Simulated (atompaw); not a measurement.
## Cutoff test, magnesium (Mg), PAW (atompaw)

- Element: Mg (Z = 12)
- Generator: atompaw 4.2.0.5
- Type: PAW
- Functional: PBE
- Relativity: non-relativistic
- Frozen core: [He]
- Valence charge: 10
- Reference configuration: 2s2 2p6 3s1 3p0 (charge +1)
- Partial waves: 2s (bound): rc 0.85 bohr; 3s (bound): rc 1.55 bohr; 2p (bound): rc 0.65 bohr; 3p (bound, empty): rc 1.55 bohr; 3d channel at -0.05 Ry: rc 1.55 bohr
- Local potential: bessel scheme, radius 1.10 bohr
- Core correction: smooth core density matched at 1.55 bohr
- Augmentation charge: sinc compensation charge, radius 1.30 bohr; PAW radius 1.55 bohr; waves and projectors: custom polynom vanderbiltortho

The pseudo-atom Hamiltonian at the reference potential is diagonalised in spherical Bessel functions j_l(qr) that vanish at 20 bohr, with q² up to the cutoff. All-electron valence levels (Ry): 2s -6.5125, 3s -0.8350, 2p -4.0942, 3p -0.5184.

Q: How do the lowest levels (Ry) of each channel move with the cutoff, and are there ghosts?

A:

```tsv
cutoff (Ry)	s #1	s #2	p #1	p #2	d #1	d #2	f #1	f #2	Σ f·Δε (mRy)
8	-2.1704	-0.6572	-0.4958	-0.1545	-0.2071	-0.0689	-0.0567	0.0400	30452.1
18	-5.8145	-0.8337	-0.5157	-0.1602	-0.2084	-0.0696	-0.0567	0.0400	22867.7
35	-6.4723	-0.8349	-0.5186	-0.1641	-0.2086	-0.0697	-0.0567	0.0400	21533.7
55	-6.5116	-0.8350	-2.8519	-0.5184	-0.2086	-0.0697	-0.0567	0.0400	7455.2
90	-6.5124	-0.8350	-3.8990	-0.5184	-0.2086	-0.0697	-0.0567	0.0400	1171.3
140	-6.5125	-0.8350	-4.0843	-0.5184	-0.2086	-0.0697	-0.0567	0.0400	59.1
230	-6.5125	-0.8350	-4.0930	-0.5184	-0.2086	-0.0697	-0.0567	0.0400	6.6
400	-6.5125	-0.8350	-4.0941	-0.5184	-0.2086	-0.0697	-0.0567	0.0400	0.0
```

Result: no extra level below or beside the all-electron valence levels (s, p, d, f tested); 10 mRy is reached at 180 Ry and 1 mRy at over 300 Ry.

The atompaw run behind this needed 0.57 s (wall time) on one thread (processor not recorded).
